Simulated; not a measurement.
All-electron atom: neutral livermorium in [Rn] 5f14 6d10 7s2 7p4 (a chosen configuration; the ground configuration is not known). All-electron calculation, scalar-relativistic Kohn-Sham, TASK exchange with Perdew-Wang LDA correlation, spin-unpolarised, spherical densities, finite nucleus; meta-GGA in the generalised Kohn-Sham scheme; Fermi nuclear charge, rms radius 6.12 fm (estimated from 0.836 A^(1/3) + 0.57 fm). Program: a radial shooting solver on a logarithmic mesh with Libxc functionals.

Normalised radial functions P(r) = r R(r), r in bohr:

| r | 7s | 7p |
|---|---|---|
| 0.002498 | 0.0916 | 0.0097 |
| 0.003413 | 0.0882 | 0.0151 |
| 0.0047 | 0.0748 | 0.0233 |
| 0.006472 | 0.0477 | 0.0349 |
| 0.008913 | 0.0050 | 0.0503 |
| 0.01218 | -0.0484 | 0.0675 |
| 0.01677 | -0.1018 | 0.0824 |
| 0.02309 | -0.1263 | 0.0842 |
| 0.0318 | -0.0879 | 0.0581 |
| 0.04345 | 0.0204 | -0.0023 |
| 0.05983 | 0.1466 | -0.0812 |
| 0.0824 | 0.1545 | -0.1135 |
| 0.1135 | -0.0335 | -0.0318 |
| 0.155 | -0.2269 | 0.1140 |
| 0.2135 | -0.1024 | 0.1355 |
| 0.294 | 0.2550 | -0.0685 |
| 0.4049 | 0.2226 | -0.2157 |
| 0.5531 | -0.2713 | -0.0116 |
| 0.7617 | -0.4290 | 0.2975 |
| 1.049 | 0.1393 | 0.2230 |
| 1.445 | 0.7480 | -0.2138 |
| 1.973 | 0.8088 | -0.5812 |
| 2.718 | 0.4923 | -0.6493 |
| 3.743 | 0.1891 | -0.4670 |
| 5.154 | 0.0440 | -0.2227 |
| 7.041 | 0.0047 | -0.0706 |
| 9.697 | 0.0002 | -0.0133 |

7s: eigenvalue -23.327 eV, 6 radial nodes at r = 0.00920, 0.0414, 0.109, 0.234, 0.471, 0.987 bohr, <r> = 1.97 bohr, 90 % of the charge inside 2.86 bohr. 7p: eigenvalue -5.488 eV, 5 radial nodes at r = 0.0430, 0.122, 0.269, 0.559, 1.25 bohr, <r> = 2.96 bohr, 90 % of the charge inside 4.40 bohr.

Cost: the calculation behind this needed 0.24 s of wall time on one thread of Intel Xeon Platinum 8488C. The host was shared with other jobs, which can slow a run.
